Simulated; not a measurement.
System: C4H9O, net charge 0, doublet state. It need not be the lowest isomer of its formula. 
Coordinates optimised at B3LYP-D3(BJ)/def2-TZVP:
```xyz
14

C     -1.5872    -0.8095    -0.3891
C     -0.4879     0.0590     0.2198
C     -0.4238     1.4392    -0.4280
C      0.8632    -0.6557     0.1177
O      1.9248    -0.0221     0.6858
H     -2.5630    -0.3325    -0.2864
H     -1.6419    -1.7883     0.0932
H     -1.4097    -0.9716    -1.4562
H     -0.6949     0.1855     1.2881
H     -0.2590     1.3528    -1.5063
H      0.3920     2.0276    -0.0074
H     -1.3554     1.9872    -0.2768
H      0.8081    -1.6941     0.4940
H      1.1405    -0.7875    -0.9512
```
Charge 0, spin multiplicity 2.

Property: atomisation energy (electronic, to ground-state atoms), in kcal/mol. Correlated levels leave the core frozen unless marked. Open shells are spin-unrestricted. Spin-orbit coupling is left out. Non-relativistic. The coupled-cluster limit lacks core correlation, which all-electron functionals hold. Basis-set limits of correlation are two-point, X^-3; Hartree-Fock from the larger set. The bracket is a focal-point correction in the basis named.

| level | program | atomisation energy (kcal/mol) | minus last row |
|---|---|---|---|
| HF/STO-3G | unnamed code | 1192.3 | -93.8 |
| HF/6-31G* | unnamed code | 965.5 | -320.6 |
| PBE/def2-TZVPD | unnamed code | 1311.3 | 25.2 |
| PBE-D4/def2-TZVPD | unnamed code + dftd4 | 1317.0 | 30.9 |
| B3LYP/def2-TZVPD | unnamed code | 1281.5 | -4.6 |
| PBE0/6-31G* | unnamed code | 1299.3 | 13.2 |
| PBE0-D3(BJ)/def2-TZVP | unnamed code + dftd3 | 1298.4 | 12.3 |
| HSE06-D4/def2-TZVPD | unnamed code + dftd4 | 1298.8 | 12.7 |
| CAM-B3LYP-D3(BJ)/def2-TZVPD | unnamed code + dftd3 | 1296.0 | 9.9 |
| CAM-B3LYP-D4/def2-TZVPD | unnamed code + dftd4 | 1296.1 | 10.0 |
| LC-wPBE/def2-TZVPD | unnamed code | 1288.8 | 2.7 |
| B2PLYP-D3(BJ)/def2-TZVPD | unnamed code + dftd3 | 1276.4 | -9.7 |
| MP2/cc-pVTZ | unnamed code | 1267.8 | -18.3 |
| RI-MP2/cc-pVTZ | unnamed code | 1267.7 | -18.4 |
| SCS-MP2/6-31G | unnamed code | 1112.2 | -173.9 |
| SCS-MP2/6-31G* | unnamed code | 1180.4 | -105.7 |
| SCS-MP2/cc-pVDZ | unnamed code | 1202.2 | -83.9 |
| SCS-MP2/cc-pVQZ | unnamed code | 1284.2 | -1.9 |
| CCSD(T)/cc-pVTZ | unnamed code | 1258.9 | -27.2 |
| RI-MP2/CBS(cc-pVTZ,cc-pVQZ)+[CCSD(T)-MP2]/cc-pVDZ | unnamed code | 1288.4 | 2.3 |
| CCSD(T)/CBS(cc-pVTZ,cc-pVQZ) | unnamed code | 1286.1 | 0.0 |
